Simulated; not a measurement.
Basis sets compared for trans-Mn(CN)2(en)2 (C6H16MnN6). Total charge 0; doublet. Geometry PBE-D4/def2-SVP. The program on 2 threads of AMD EPYC 7R13 on a shared host and a share (18 GiB) of an NVIDIA H100 80GB HBM3; times are rough, and most runs start from earlier orbitals.

```csv
atom,x (Å),y (Å),z (Å)
C1,0.2393,1.6134,-1.0654
C2,-0.2394,-1.6129,1.0669
C3,0.3308,-1.9308,-2.0963
C4,-0.8331,-1.0528,-2.5363
C5,-0.4772,1.3515,2.4889
C6,0.9799,1.6363,2.1477
Mn7,-0.0006,-0.0015,-0.0019
N8,0.2309,2.6258,-1.6903
N9,-0.2248,-2.5999,1.7311
N10,1.2272,-1.1327,-1.2326
N11,-1.5058,-0.5217,-1.3315
N12,-1.2091,1.1441,1.2207
N13,1.4861,0.5063,1.3388
H14,1.8204,-0.5162,-1.8072
H15,1.8404,-1.7698,-0.7038
H16,0.8521,-2.3533,-2.9847
H17,-0.0407,-2.7762,-1.4807
H18,-0.4567,-0.1784,-3.1067
H19,-1.5214,-1.6263,-3.1972
H20,-2.1142,-1.2421,-0.9156
H21,-2.0929,0.2811,-1.6003
H22,-1.3950,2.0483,0.7577
H23,-2.1131,0.6925,1.4146
H24,-0.9017,2.1781,3.1017
H25,-0.5501,0.4105,3.0729
H26,1.0484,2.5505,1.5221
H27,1.5718,1.8015,3.0758
H28,1.6886,-0.3080,1.9410
H29,2.3597,0.7826,0.8705
```

Single mean-field runs in def2-TZVP are fitted with def2-universal-jkfit.

Binding counts from free atoms (C triplet, Mn sextet, N quartet, H doublet) in the same basis, without a counterpoise term.

```json
{"level": "PBE-D4/def2-SVP", "functions": "279", "energy (Eh)": "-1716.3672", "HOMO (eV)": "-2.34", "LUMO (eV)": "-1.74", "binding per atom (eV)": "4.24", "wall time": "5 s"}
{"level": "PBE0-D4/def2-SVP", "functions": "279", "energy (Eh)": "-1716.4015", "HOMO (eV)": "-4.14", "LUMO (eV)": "0.14", "binding per atom (eV)": "4.09", "wall time": "6 s"}
```

Problem. Estimate the rows for PBE-D4/def2-TZVP (with forces), PBE0-D4/def2-TZVP.

Solution. 
```
                         level  functions  energy (Eh)  HOMO (eV)  LUMO (eV)  binding per atom (eV)  wall time
PBE-D4/def2-TZVP (with forces)        513   -1717.1623      -2.80      -2.25                   4.20      5.5 s
             PBE0-D4/def2-TZVP        513   -1717.1818      -4.50      -0.16                   4.04        6 s
```
